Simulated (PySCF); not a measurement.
Species: C₅H₂FN₂S (doublet state).
Numbering: `[H]/[C:1]=[C:2](/[F:3])[S:4][CH:5]([C:6]#[N:7])[C:8]#[N:9]` (hydrogens: H10 on C1; H11 on C5)

Geometry (GFN2-xTB, Å), atoms numbered from 1 in this order:
```
atom  x, y, z in Å
C1     1.921    0.549   -0.787
C2     1.653   -0.393    0.027
F3     2.098   -1.637    0.077
S4     0.482   -0.061    1.457
C5    -1.111   -0.016    0.499
C6    -1.160    1.186   -0.297
N7    -1.158    2.140   -0.924
C8    -1.226   -1.195   -0.328
N9    -1.280   -2.128   -0.981
H10    1.684    1.561   -0.991
H11   -1.897   -0.002    1.261
```

The hyperfine couplings belong to this conformer and change with its torsions.

Level of theory: PySCF 2.14.0, UKS B3LYP, pcH-1 on C F H N S, non-relativistic, mean-field spin-orbit, GIAO. One conformer (not necessarily the lowest) at the GFN2-xTB geometry, without solvent, vibrations or thermal averaging. Couplings are sensitive to structure, and on GFN2-xTB geometries they can be far from those on DFT ones. The SCF solution wasn't tested for stability.

Task: What is the g tensor, term by term?

Result: 
| Δg (ppm) | 1 | 2 | 3 |
| --- | --- | --- | --- |
| relativistic mass correction | -169 | -169 | -169 |
| gauge correction | 24 | 14 | 6 |
| orbital Zeeman/spin–orbit | -711 | 383 | 1917 |
| total | -856 | 228 | 1754 |

So g = 2.00146, 2.00255, 2.00407 and g_iso = 2.00269; the tensor is rhombic: the two nearest values differ by 42 % of g3 − g1. 

Task: What effective moment and Curie constant follow for a powder?

Result: With the mean of g² = 4.0108 and S(S+1) = 0.75: μ_eff = √(⟨g²⟩S(S+1)) = 1.734 μB and χT = 0.12505·⟨g²⟩·S(S+1) = 0.376 cm³ K/mol (cgs; spin-Hamiltonian part alone).

Task: What are the electron Larmor frequencies g μB B/h along the three axes at 1200 mT?

Result: 33.6156, 33.6338, 33.6594 GHz for g1, g2 and g3, a range of 43.8 MHz.

Task: In a frozen sample, at which fields do the three g values resonate at 9.5, 34, 94 and 263 GHz (hyperfine left aside), and which band first spreads them over more than twice a line width of 0.3 mT?

Result: 
| band | GHz | B(g3) mT | B(g2) mT | B(g1) mT | spread mT |
| --- | --- | --- | --- | --- | --- |
| X | 9.5 | 338.69 | 338.94 | 339.13 | 0.44 |
| Q | 34.0 | 1212.14 | 1213.07 | 1213.72 | 1.58 |
| W | 94.0 | 3351.22 | 3353.77 | 3355.59 | 4.37 |
| J | 263.0 | 9376.28 | 9383.42 | 9388.51 | 12.23 |

The spread grows in proportion to the frequency. Q band is the first where it exceeds 0.6 mT.

The largest Mulliken spin populations are on C1 (+0.96), S4 (+0.17) and C2 (-0.12).

The HOMO–LUMO gaps are 5.40 eV among the α and 4.14 eV among the β orbitals.

Hardware: one thread, Arm Neoverse V2 (aarch64), no GPU, shared host. Cost: 83 s of wall time (with the writing of density and orbital grids), 0.93 GiB resident at most.
